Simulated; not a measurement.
Basis sets compared for the cluster B7N6⁺. Total charge 1; singlet. Geometry PBE-D4/def2-SVP. The program on 6 threads of Intel Xeon on a shared host; times are rough, and most runs start from earlier orbitals.

```xyz
13

B     1.7991   -1.0380   -1.8244
B    -0.2050   -0.1459    1.9333
B    -3.8734    2.7580    0.6451
B     1.1196   -1.0957    1.9709
B     2.5002   -1.8217    0.2054
B    -1.7240    1.2085    0.2024
B    -0.1993    0.3822   -1.8126
N    -1.0637    0.5611    1.3195
N    -2.8708    2.0548    0.3143
N     2.6682   -1.7544   -1.1024
N    -1.1152    0.9251   -1.0308
N     2.1359   -1.7497    1.5078
N     0.8284   -0.2843   -2.3286
```

The restricted singlet is unstable towards broken spin symmetry in Hartree–Fock (as tested in another run); at PBE-D4/def2-SVP, PBE-D4/def2-TZVP, PBE0-D4/def2-SVP, PBE0-D4/def2-TZVP this wasn't settled. Another isomer (singlet) lies 5.97 eV lower at PBE0-D4/def2-TZVP; other spin states weren't run for this one.

```tsv
level	functions	energy (Eh)	HOMO (eV)	LUMO (eV)	wall time
PBE-D4/def2-SVP	182	-501.3453	-11.00	-10.88	5 s
PBE0-D4/def2-SVP	182	-501.3254	-11.74	-10.74	7.5 s
```

Task: Estimate the rows for PBE-D4/def2-TZVP (with forces), PBE0-D4/def2-TZVP.

Result: 
```json
{"level": "PBE-D4/def2-TZVP (with forces)", "functions": "403", "energy (Eh)": "-501.8758", "HOMO (eV)": "-11.01", "LUMO (eV)": "-10.88", "wall time": "14 s"}
{"level": "PBE0-D4/def2-TZVP", "functions": "403", "energy (Eh)": "-501.8557", "HOMO (eV)": "-11.74", "LUMO (eV)": "-10.72", "wall time": "26 s"}
```
